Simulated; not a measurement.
Species: At7+. Configuration: [Kr] 4d10 4f14 5s2 5p(1/2: 2, 3/2: 3) 5d10 6s1 (not the ground configuration). All-electron calculation, Dirac Kohn-Sham, BLYP, spin-unpolarised, spherical densities, finite nucleus; Fermi nuclear charge, rms radius 5.5391 fm. Program: a radial shooting solver on a logarithmic mesh with Libxc functionals.

X-ray form factor f0, the Fourier transform of the density (f0(0) = 78):

sin(theta)/lambda (1/angstrom),f0 (electrons)
0.05,77.481
0.1,75.979
0.15,73.648
0.2,70.704
0.25,67.383
0.3,63.899
0.4,57.080
0.5,51.030
0.6,45.925
0.8,37.985
1,31.895
1.25,25.829
1.5,21.262
2,15.939

The calculation behind this took 0.19 s of wall time on one thread (processor not recorded).
